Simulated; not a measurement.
Program: an electronic-structure code.

input.yaml

```yaml
crystal:
  periodic: [false, false, false]
  atoms:
    - { symbol: Al, position_ang: [-0.756466, 0.078217, -0.705035] }
    - { symbol: Si, position_ang: [1.498444, -0.749141, -0.269433] }
    - { symbol: F, position_ang: [-1.919295, -0.963889, -1.272616] }
    - { symbol: F, position_ang: [-0.952182, 1.674133, -1.193181] }
    - { symbol: H, position_ang: [-0.852244, 0.554293, 1.845034] }
    - { symbol: O, position_ang: [-1.461763, 0.622818, 1.094737] }
    - { symbol: H, position_ang: [2.149479, 0.026252, 0.838088] }
    - { symbol: H, position_ang: [2.407534, -0.634927, -1.447846] }
    - { symbol: H, position_ang: [1.519203, -2.176864, 0.170719] }
    - { symbol: H, position_ang: [-1.632812, 1.569108, 0.939533] }
basis:
  gaussian: { orbitals: "6-31G*" }
hamiltonian:
  xc: pbe0
neb:
  order_check: false
  images: 7
  f_tol: 0.05
  max_iterations: 8
  optimiser: fire
  climbing: true
  final_atoms:
    - { symbol: Al, position: [-1.21452699, 0.49902418, -0.40782656] }
    - { symbol: Si, position: [1.5590478, -0.71840731, 0.06625432] }
    - { symbol: F, position: [-1.02126929, -0.95961554, -1.17309347] }
    - { symbol: F, position: [-0.89222836, 1.87100485, -1.27102804] }
    - { symbol: H, position: [0.5376788, 0.33926233, 0.45439749] }
    - { symbol: O, position: [-2.16957579, 0.54411412, 0.99898558] }
    - { symbol: H, position: [2.76286469, -0.296153, 0.82823406] }
    - { symbol: H, position: [1.80096215, -0.64086879, -1.39005448] }
    - { symbol: H, position: [1.0649507, -2.03332829, 0.5276386] }
    - { symbol: H, position: [-2.42800571, 1.39496745, 1.36649249] }
  initial_path: idpp
```

Command:

```bash
$ dft run input.yaml --threads 2 --pin off --max-ram 3072MiB --backend cpu --events-out ev --progress --plain --runs-dir out
```

**Question.** What does the program answer?

**Answer.** The input was rejected before any iteration.

```
Error: 10 input errors — fix all and re-run
  1. invalid value for `neb.final_atoms`: atom 0 takes position alone, and under basis.gaussian position_ang alone
  2. invalid value for `neb.final_atoms`: atom 1 takes position alone, and under basis.gaussian position_ang alone
  3. invalid value for `neb.final_atoms`: atom 2 takes position alone, and under basis.gaussian position_ang alone
  4. invalid value for `neb.final_atoms`: atom 3 takes position alone, and under basis.gaussian position_ang alone
  5. invalid value for `neb.final_atoms`: atom 4 takes position alone, and under basis.gaussian position_ang alone
  6. invalid value for `neb.final_atoms`: atom 5 takes position alone, and under basis.gaussian position_ang alone
  7. invalid value for `neb.final_atoms`: atom 6 takes position alone, and under basis.gaussian position_ang alone
  8. invalid value for `neb.final_atoms`: atom 7 takes position alone, and under basis.gaussian position_ang alone
  9. invalid value for `neb.final_atoms`: atom 8 takes position alone, and under basis.gaussian position_ang alone
 10. invalid value for `neb.final_atoms`: atom 9 takes position alone, and under basis.gaussian position_ang alone
```

Time and hardware: the PBE0/6-31G* path search behind this (10 atoms in its input) lasted 0.02 s of wall time on 2 threads of Arm Neoverse V2. The host was shared, and the program was a development build.
